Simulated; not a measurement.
Effect of the nuclear size on neutral californium, [Rn] 5f10 7s2. All-electron calculation, Dirac Kohn-Sham, exchange-only LDA, spin-unpolarised, spherical densities, finite nucleus; open shells fill j = l - 1/2 first; Fermi nuclear charge, rms radius 5.84 fm. Program: a radial shooting solver on a logarithmic mesh with Libxc functionals. The rms radius is varied about that value; shifts are against it.

\begin{tabular}{lrrrrrrrrr}
rms radius (fm) & total energy shift (eV) & density at nucleus (e/bohr^3) & 1s1/2 shift (meV) & 2s1/2 shift (meV) & 6s1/2 shift (meV) & 6p1/2 shift (meV) & 7s1/2 shift (meV) & 5f7/2 shift (meV) & 7p1/2 (empty) shift (meV) \\ \hline
4.9319 & -190 & 1.144e+07 & -72000 & -13000 & -42.7 & 0.099 & -1.79 & 5.92 & 1.11 \\
5.6624 & -38.6 & 1.044e+07 & -14600 & -2640 & -8.68 & 0.018 & -0.364 & 1.20 & 0.226 \\
5.8435 & 0 & 1.023e+07 & 0.000 & 0.000 & 0.000 & 0.000 & 0.000 & 0.000 & 0.000 \\
6.0363 & 41.5 & 1.001e+07 & 15800 & 2840 & 9.34 & -0.018 & 0.391 & -1.30 & -0.243 \\
7.2635 & 316 & 8.861e+06 & 120000 & 21600 & 71.0 & -0.102 & 2.97 & -9.87 & -1.85 \\
\end{tabular}

Slopes of the eigenvalues against <r^2> in GHz/fm^2, as finite differences over the two radii next to the reference (eigenvalue slopes, not the field-shift constants of lines): 1s1/2 1680000, 2s1/2 302000, 6s1/2 996, 6p1/2 -1.96, 7s1/2 41.7, 5f7/2 -138, 7p1/2 (empty) -25.9.

Run times: 5 timed runs behind this needed 0.23 to 0.25 s of wall time each (median 0.24 s), on one thread (processor not recorded).
